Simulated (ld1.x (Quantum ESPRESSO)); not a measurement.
# Transferability test, TM semilocal potential for neptunium

neptunium, norm-conserving Troullier–Martins (semilocal form), made with ld1.x (Quantum ESPRESSO) 7.5 (LDA (PZ), scalar-relativistic). Core [Rn], reference 5f4 6d1 7s2 7p0. Waves: 7s (bound): rc 3.35 bohr; 7p (bound, empty): rc 3.30 bohr; 6d (bound): rc 2.95 bohr; 5f (bound): rc 1.70 bohr. Local part: the f channel. Core correction: none.

Energies are relative to the spin-unpolarised reference configuration 5f4 6d1 7s2 7p0; without spin polarisation the order of configurations can differ from experiment. Spin-polarised rows fill each open shell by Hund’s rule, majority spin first.

```csv
valence configuration,charge,ΔE all-electron (eV),error AE − PS (meV)
5f4 6d1 7s1 7p0,+1,7.048,+11
5f4 6d1 7s0 7p0,+2,19.605,+99
5f4 6d0 7s0 7p0,+3,38.180,+425
5f4 6d0 7s2 7p0,+1,5.571,+20
5f4 6d1 7s0 7p1,+1,11.294,+99
5f3 6d1 7s2 7p0,+1,9.763,-396
5f4 6d0 7s2 7p1,0,1.644,+40
5f4 6d1 7s2 7p0 (spin-polarised),0,-2.263,+5847
5f4 6d1 7s1 7p0 (spin-polarised),+1,4.204,+6308
```

Levels in the configuration 5f4 6d0 7s2 7p0:

```json
{"level": "5f", "all-electron (eV)": "-11.927", "pseudo (eV)": "-12.090"}
{"level": "7s", "all-electron (eV)": "-10.324", "pseudo (eV)": "-10.283"}
```

Cost: the calculation behind this took 2.7 s on one thread (processor not recorded).
